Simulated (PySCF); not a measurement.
H$_{3}$GeO$_{3}$, charge +1, singlet, geometry from GFN2-xTB (a state made from the parent by changing its charge), atoms displaced at random by about 0.03 Å a coordinate. Base run: PBE/STO-3G, gradient in PySCF.

The PySCF input:
```python
from pyscf import gto, scf, dft

mol = gto.Mole()
mol.atom = '''
    O    -1.221767   -0.867962   -0.617214
    Ge   -0.007653    0.053812    0.031419
    O    -0.193217    1.659431    0.196575
    O     1.310262   -0.916157    0.403149
    H    -2.083062   -0.485706   -0.880648
    H     0.416117    2.339122    0.561152
    H     2.114247   -0.657817    0.820682
'''
mol.basis = 'sto-3g'
mol.charge = 1
mol.spin = 0
mol.verbose = 4
mol.build()

mf = dft.RKS(mol)
mf.xc = 'pbe'
mf.kernel()
g = mf.nuc_grad_method()
grad = g.kernel()
```

The coordinate followed is z of atom 5.

Each row names what was changed in the base input (with any setting that the change needs).

```json
[
 {"change": "base", "dE/dx (Eh/bohr)": "0.009585", "net force (Eh/bohr)": "0.000149"},
 {"change": "grid_response = on", "dE/dx (Eh/bohr)": "0.009585", "net force (Eh/bohr)": "0.000000"},
 {"change": "finite difference step (bohr) = 1e-4; conv_tol = 1e-11", "dE/dx (Eh/bohr)": "0.009585", "net force (Eh/bohr)": "-"},
 {"change": "conv_tol = 1e-4", "dE/dx (Eh/bohr)": "0.009571", "net force (Eh/bohr)": "0.000149"},
 {"change": "grids.level = 5; grid_response = off", "dE/dx (Eh/bohr)": "0.009585", "net force (Eh/bohr)": "0.000025"},
 {"change": "finite difference step (bohr) = 0.01; conv_tol = 1e-11", "dE/dx (Eh/bohr)": "0.009581", "net force (Eh/bohr)": "-"},
 {"change": "conv_tol = 1e-6", "dE/dx (Eh/bohr)": "0.009584", "net force (Eh/bohr)": "0.000149"},
 {"change": "grids.level = 5; grid_response = on", "dE/dx (Eh/bohr)": "0.009585", "net force (Eh/bohr)": "0.000000"},
 {"change": "finite difference step (bohr) = 1e-3; conv_tol = 1e-11", "dE/dx (Eh/bohr)": "0.009585", "net force (Eh/bohr)": "-"},
 {"change": "density fitting = on; auxbasis_response = off", "dE/dx (Eh/bohr)": "0.009583", "net force (Eh/bohr)": "0.008554"},
 {"change": "finite difference step (bohr) = 0.2; conv_tol = 1e-11", "dE/dx (Eh/bohr)": "0.008169", "net force (Eh/bohr)": "-"},
 {"change": "grids.level = 0; grid_response = on", "dE/dx (Eh/bohr)": "0.010309", "net force (Eh/bohr)": "0.000000"}
]
```

The net force is zero for an exact gradient.
